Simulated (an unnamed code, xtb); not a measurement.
One start relaxed at several levels (xtb for GFN2-xTB, else the unnamed code in def2-TZVP; correlated levels with the program's default frozen cores; the unnamed code runs restricted): GeH2(OH)2, start shape: square pyramidal with the centre at the apex.

```xyz
7

Ge    -0.1755     0.7118     0.3732
H     -0.4399     1.2897    -0.9657
H     -1.6446     0.5329     0.2932
O     -0.3266    -1.0109     0.9586
H     -0.6263    -1.6463     0.2898
O      1.1573    -0.0787    -0.5922
H      2.0556     0.2017    -0.3569
```
Charge 0, spin multiplicity 1.

MP2 started from a stationary point reached with PBE0/def2-TZVP. Bonds are judged by distance (1.2 times the sum of covalent radii, 1.32 for bridging hydrogen, 1.5 where pieces are held stiffly; atoms across a flat four-ring of two O, N, S or halogen bridges, and doubly bridged s-block atoms, are not joined).

```json
[
 {"level": "GFN2-xTB", "first stationary point": "minimum", "lowering from it (kcal/mol)": "0.0", "final structure": "same bonds, four-coordinate with largest angles of 117° and 113°", "point group": "C2", "Ge–O bonds (Å)": "1.738", "Ge–H bonds (Å)": "1.493", "O–H bonds (Å)": "0.955", "lowest mode (cm⁻¹)": "201", "rough cost (core-s, shared machine)": "-"},
 {"level": "PBE", "first stationary point": "minimum", "lowering from it (kcal/mol)": "0.0", "final structure": "same bonds, tetrahedral", "point group": "C2", "Ge–O bonds (Å)": "1.800", "Ge–H bonds (Å)": "1.545", "O–H bonds (Å)": "0.972", "lowest mode (cm⁻¹)": "201", "rough cost (core-s, shared machine)": "60"},
 {"level": "PBE0", "first stationary point": "minimum", "lowering from it (kcal/mol)": "0.0", "final structure": "same bonds, tetrahedral", "point group": "C2", "Ge–O bonds (Å)": "1.776", "Ge–H bonds (Å)": "1.533", "O–H bonds (Å)": "0.960", "lowest mode (cm⁻¹)": "210", "rough cost (core-s, shared machine)": "90"},
 {"level": "MP2", "first stationary point": "minimum", "lowering from it (kcal/mol)": "0.0", "final structure": "same bonds, tetrahedral", "point group": "C2", "Ge–O bonds (Å)": "1.776", "Ge–H bonds (Å)": "?", "O–H bonds (Å)": "?", "lowest mode (cm⁻¹)": "?", "rough cost (core-s, shared machine)": "200 (from a pre-relaxed start)"}
]
```

Task: Estimate the withheld MP2 entries.

Result: 
- MP2, Ge–H bonds (Å): 1.523
- MP2, O–H bonds (Å): 0.965
- MP2, lowest mode (cm⁻¹): 216

GFN2-xTB: Another start of this set ends 0.94 kcal/mol lower at this level (tetrahedral; that end against this one: another conformation, H–O–Ge–O torsions 0/180° against 55°; Cs).
